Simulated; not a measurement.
Reaction (ligand exchange at the Si–C bond): `COC(N)[SiH3]` + `BN[SiH2]C` → `BN([SiH3])[SiH2]C` + `COCN`

Computed with an electronic-structure code on PBE0-D4/def2-TZVP structures; ΔE is electronic, products minus reactants. CCSD(T)/CBS is the MP2 limit (def2-TZVPP, def2-QZVPP) plus CCSD(T) − MP2 in def2-TZVPP, frozen cores. This one scheme is used for every species. Functionals use def2-TZVPP. B3LYP here is the variant with VWN-RPA as its local correlation; programs differ in this. Each species was taken in one conformer, which may not be the lowest.

`COC(N)[SiH3]`:

Cartesian coordinates in Å:
```
C 0.389 1.385 -1.568
O 0.788 0.659 -0.428
C -0.270 -0.018 0.208
N -0.834 -1.046 -0.639
Si 0.446 -0.674 1.845
H 1.286 1.840 -1.989
H -0.076 0.731 -2.312
H -0.321 2.178 -1.296
H -1.084 0.695 0.424
H -0.358 -1.935 -0.564
H -1.823 -1.180 -0.490
H 1.109 0.383 2.652
H 1.418 -1.753 1.523
H -0.670 -1.265 2.635
```

`BN[SiH2]C`:

Z-matrix (Å, degrees):
```
Si
N 1 1.750
C 1 1.864 2 111.8
H 1 1.489 2 108.3 3 -120.2
H 1 1.483 2 106.7 3 121.6
B 2 1.397 1 126.8 3 -107.1
H 2 1.011 1 116.6 3 72.0
H 3 1.093 1 110.5 2 -178.9
H 3 1.092 1 110.8 2 61.1
H 3 1.093 1 111.1 2 -59.1
H 6 1.199 2 119.8 1 179.0
H 6 1.198 2 119.0 1 -0.9
```

`BN([SiH3])[SiH2]C`:

```xyz
15

B    -0.240    1.509   -1.073
N    -0.167    0.740    0.103
Si   -1.251    0.994    1.453
Si    1.057   -0.523    0.189
C     0.648   -1.938   -0.947
H     0.538    1.291   -1.964
H    -1.067    2.369   -1.190
H    -0.495    1.472    2.640
H    -2.274    1.993    1.065
H    -1.905   -0.292    1.814
H     2.381    0.059   -0.148
H     1.081   -0.984    1.606
H    -0.320   -2.375   -0.689
H     0.605   -1.597   -1.984
H     1.407   -2.721   -0.876
```

`COCN`:

```xyz
11

C    -1.133    0.160   -0.886
O    -0.767   -0.683    0.170
C     0.625   -0.696    0.429
N     1.188    0.488    0.994
H    -0.584   -0.089   -1.807
H    -2.199    0.019   -1.065
H    -0.961    1.220   -0.656
H     0.767   -1.524    1.125
H     1.164   -0.922   -0.502
H     0.711    0.759    1.843
H     1.188    1.268    0.353
```

```
            species  B3LYP energy (Eh)
     `COC(N)[SiH3]`         -501.19119
        `BN[SiH2]C`         -412.16980
`BN([SiH3])[SiH2]C`         -702.90753
             `COCN`         -210.47815
```

Question: Work out ΔE.

Answer: ΔE = (-702.90753) + (-210.47815) − (-501.19119) − (-412.16980) = -0.02469 Eh = -64.8 kJ/mol. CCSD(T)/CBS gives -73.0 kJ/mol.

Largest T1 diagnostic among the species: 0.012.

In def2-TZVPP, CCSD(T) changes the Hartree–Fock value by +7.4 kJ/mol (the triples alone add +1.0 kJ/mol) and MP2 changes it by +3.9 kJ/mol. From PBE to PBE0 (25 % exact exchange), in def2-TZVPP and without D4, ΔE moves by −6.8 kJ/mol. The D4 term adds −4.7 kJ/mol with B3LYP and −2.6 kJ/mol with PBE0; it sums over pairs of atoms, weighted by their polarisabilities, and B3LYP, whose exchange is more repulsive, gets the larger term.

Wall times of runs on species here (11 to 15 atoms): PBE0-D4/def2-TZVPP single point (4 runs), 2.6 to 5 s each on 2 to 4 threads, plus one NVIDIA H100 GPU for one of the runs; CCSD(T)/def2-TZVPP single point (4 runs), 3.9 s to 5.7 min each on 2 to 4 threads, plus one NVIDIA H100 GPU for 3 of the runs; MP2/def2-QZVPP single point (2 runs), 3.6 to 37 s each on 2 to 4 threads, plus one NVIDIA H100 GPU for one of the runs; PBE0-D4/def2-TZVP relaxation (4 runs), 17 to 42 s each on 2 to 4 threads, plus one NVIDIA H100 GPU for one of the runs; CCSD(T)/def2-QZVPP single point (2 runs), 17 to 47 s each on one NVIDIA H100 GPU, with 2 threads; PBE0-D4/def2-TZVP vibrational analysis (2 runs), 90 s to 3.8 min each on 2 threads, plus one NVIDIA H100 GPU for one of the runs. They ran on AMD EPYC 7R13 or Arm Neoverse V1 (where recorded). Some hosts and some GPUs were shared with other jobs. The program was a development build.
